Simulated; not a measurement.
Species: a nucleus of charge 107.2 with 107 electrons. Configuration: [Rn] 5f14 6d5 7s2. Calculated with a radial shooting solver on a logarithmic mesh with Libxc functionals: scalar-relativistic Kohn-Sham, PBE, spin-polarised, spherical densities, point nucleus; open shells are filled with parallel spins first (spin-orbit coupling, left out, can overturn this in heavy ions).

Unscreened Slater integrals over Kohn-Sham orbitals (cm^-1). They are taken over the spin-up orbitals.

F0(6d,6d): 94131
F2(6d,6d): 48873
F4(6d,6d): 32187
F0(6d,7s): 79608
G2(6d,7s): 30642
F0(6d,5f): 120170
F2(6d,5f): 33438
F4(6d,5f): 16326
G1(6d,5f): 12799
G3(6d,5f): 10760
G5(6d,5f): 8457.3
F0(6d,6p): 111910
F2(6d,6p): 51932
G1(6d,6p): 56317
G3(6d,6p): 35190
F0(7s,7s): 71830
F0(7s,5f): 91949
G3(7s,5f): 3974.6
F0(7s,6p): 87891
G1(7s,6p): 9927.4
F0(5f,5f): 240120
F2(5f,5f): 121190
F4(5f,5f): 80192
F6(5f,5f): 59337
F0(5f,6p): 173590
F2(5f,6p): 71076
G2(5f,6p): 37890
G4(5f,6p): 29317
F0(6p,6p): 148570
F2(6p,6p): 81305

Derived for the open shells (J is the average intra-shell exchange parameter used in DFT+U). 6d: Racah B = F2/49 - 5 F4/441 = 632.5 cm^-1, C = 35 F4/441 = 2555 cm^-1, C/B = 4.04, F4/F2 = 0.659, J = (F2 + F4)/14 = 5790 cm^-1.

The run behind this took 0.43 s (wall time) on one thread (processor not recorded).
